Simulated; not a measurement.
Compare A (`[SiH3]CBS`) with its isomer B (`B[SiH2]CS`).

Computed with an electronic-structure code on PBE0-D4/def2-TZVP structures; ΔE is electronic, products minus reactants. CCSD(T)/CBS adds triple-zeta CCSD(T) − MP2 to the extrapolated MP2 energy (def2 sets, frozen cores). Functionals use def2-TZVPP. B3LYP here is the variant with VWN-RPA as its local correlation; programs differ in this. Each species was taken in one conformer, which may not be the lowest.

**Question.** Which isomer does CCSD(T)/CBS put lower? Give the gap. (Estimate.)

**Answer.** The program gave: A, by 47.8 kcal/mol.

**Question.** Give E(B) − E(A) in kcal/mol with LDA (SPW92), B3LYP-D4, BLYP-D4, B2PLYP, B3LYP, CCSD/def2-TZVPP, HF/def2-TZVPP. (Best estimate.)

**Answer.** Computed: LDA (SPW92) 51.5, B3LYP-D4 48.2, BLYP-D4 48.0, B2PLYP 48.7, B3LYP 47.7, CCSD/def2-TZVPP 47.7, HF/def2-TZVPP 45.4. None reverses the order clearly.

**Question.** Does the order hold for the free energy at 298.15 K (harmonic terms from PBE0-D4)? (An estimate is asked.)

**Answer.** The calculation gave: Yes: G(B) − G(A) = +45.9 kcal/mol, for one conformer each. Modes under 60 cm⁻¹, often nearly free rotors, make the harmonic entropy too high.

Largest T1 diagnostic: 0.013.

In def2-TZVPP, CCSD(T) changes the Hartree–Fock value by +3.0 kcal/mol (the triples alone add +0.8 kcal/mol) and MP2 changes it by +5.1 kcal/mol. At CCSD(T), def2-SVP lies +4.5 kcal/mol from the extrapolated value and def2-TZVPP +0.6 kcal/mol.

Wall times of runs on species here (11 atoms): BLYP-D4/def2-TZVPP single point (2 runs), 3.4 to 4.2 s each; PBE0-D4/def2-TZVPP single point (2 runs), 4.9 to 6 s each; PBE0-D4/def2-TZVP relaxation (2 runs), 56 to 63 s each; CCSD(T)/def2-TZVPP single point (2 runs), 7.6 to 10 min each. They ran on 2 threads of Arm Neoverse V1. The hosts were shared, and the program was a development build.
